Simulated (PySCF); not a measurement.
Ni(AsH3)(CO)3, C3H3AsNiO3 (singlet state).
Geometry (PBE0-D3(BJ)/def2-SVP, Å), atoms numbered from 1 in this order:
```
atom  x, y, z in Å
Ni1   -0.021   -0.019   -0.671
As2    0.034    0.026    1.639
H3     0.697    1.164    2.389
H4     0.715   -1.082    2.419
H5    -1.238    0.026    2.463
C6     1.683   -0.049   -1.212
O7     2.760   -0.069   -1.590
C8    -0.851    1.472   -1.212
O9    -1.355    2.418   -1.607
C10   -0.895   -1.511   -1.128
O11   -1.432   -2.463   -1.460
```

Computed with TDDFT B3LYP/def2-SVPD, vertical, gas phase, core orbitals frozen in the response in PySCF 2.14.0, density-fitted response routines. The B3LYP/def2-SVPD calculation is non-relativistic and has no spin–orbit coupling, an omission that weighs most on arsenic.

Ground-to-excited transition dipoles (e·a0, same axes as the geometry; the sign carries no meaning), for the states with f of 0.002 or more among the lowest 13:

```tsv
state	E (hartree)	μx	μy	μz
S3	0.1591	-0.019	-0.022	-1.024
S7	0.1715	-0.044	-0.230	0.004
S8	0.1718	-0.237	0.062	0.007
S10	0.1766	0.004	-0.016	-0.448
S11	0.1812	0.070	-0.202	0.010
S12	0.1813	-0.198	-0.080	-0.011
S13	0.1861	0.366	0.021	-0.011
```

(1) Work out the oscillator strengths.

(2) Which bond between heavy atoms lies closest to the direction of the S3 transition dipole?

(3) What angle do the transition dipoles of S3 and S13 make?

(4) How is the summed strength of these states shared among x, y and z?

(5) What peak molar absorption coefficient would the strongest computed level give as a lone Gaussian band 0.5 eV wide at half height?

Results:

(1) f = (2/3) ΔE |μ|² with ΔE in hartree (27.2114 eV).

| state | \|μ\|² (au) | \|μ\| (D) | f |
| --- | --- | --- | --- |
| S3 | 1.050 | 2.60 | 0.111 |
| S7 | 0.055 | 0.60 | 0.006 |
| S8 | 0.060 | 0.62 | 0.007 |
| S10 | 0.201 | 1.14 | 0.024 |
| S11 | 0.046 | 0.54 | 0.006 |
| S12 | 0.046 | 0.54 | 0.006 |
| S13 | 0.134 | 0.93 | 0.017 |

(2) Ni1–As2, at 0° from it; next C8–O9 at 70°.

(3) |cos θ| = |μa·μb| / (|μa| |μb|) = 0.01, so θ ≈ 89° (taken between 0 and 90°, since the signs are arbitrary).

(4) (2/3) Σ ΔE μα² gives 0.029 for x, 0.012 for y and 0.135 for z, 0.176 in all.

(5) ε(max) = 2.175×10⁸ f / FWHM, with the width in cm⁻¹. S3: 2.175×10⁸ × 0.1113 / 4033 ≈ 6000 L mol⁻¹ cm⁻¹.

Time: 72 s of wall time (with the writing of density and orbital grids); peak memory 0.99 GiB. Hardware: Arm Neoverse V2, one thread, on a shared host.
